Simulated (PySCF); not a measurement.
Isomers of C4H6S2Si, one GFN2-xTB conformer each. Single-point energies are computed at PBE0/pcSseg-1 (PySCF, gas phase, no added dispersion term), electronic only.

Question: Rank them by PBE0/pcSseg-1 energy, lowest first (kJ/mol).
A. `[SiH3:1][S:2][c:3]1[cH:4][cH:5][cH:6][s:7]1` with Si1–S2–C3–C4 -176°
B. `[CH:1]#[C:2][C@@H:3]1[CH2:4][S:5][SiH2:6][S:7]1` with C2–C3–C4–S5 -63°, C3–C4–S5–Si6 -38°, C4–S5–Si6–S7 7°, S5–Si6–S7–C3 18°
C. `[SiH3:1][S:2][c:3]1[cH:4][cH:5][s:6][cH:7]1` with Si1–S2–C3–C4 -177°

Answer: C (0.0), A (7.2), B (65.2).

As drawn, the lowest has an aromatic ring, which the highest lacks; the highest has a C≡C bond, which the lowest lacks. Neighbours about 10 kJ/mol apart or less ([SiH3]Sc1ccsc1 and [SiH3]Sc1cccs1) can change places with a better method, another conformer or zero-point energy. GFN2-xTB itself gives, in the same order: 0.0, 3.1, 64.0. Both levels put the same isomer lowest; measured from each level's own lowest isomer, the values differ by up to 4.1 kJ/mol ([SiH3]Sc1cccs1: 3.1 against 7.2).

Q: Which frontier levels, dipoles and rotational constants go with these structures?

A: 
```
              SMILES  HOMO (eV, PBE0/pcSseg-1)  LUMO (eV)  dipole (D)       A, B, C (MHz)
      [SiH3]Sc1ccsc1                     -6.34      -0.56        0.98  3684, 863.3, 705.4
      [SiH3]Sc1cccs1                     -6.14      -0.52        1.10   3414, 1057, 815.4
C#C[C@@H]1CS[SiH2]S1                     -7.06      -0.63        0.61    1869, 1529, 1188
```

Cost: 3 timed runs behind this (PBE0/pcSseg-1 NMR shielding; inputs of 13 atoms) took 19 to 22 s of wall time each, on one thread of Arm Neoverse V2 (where recorded). Some hosts were shared, so the times are rough.
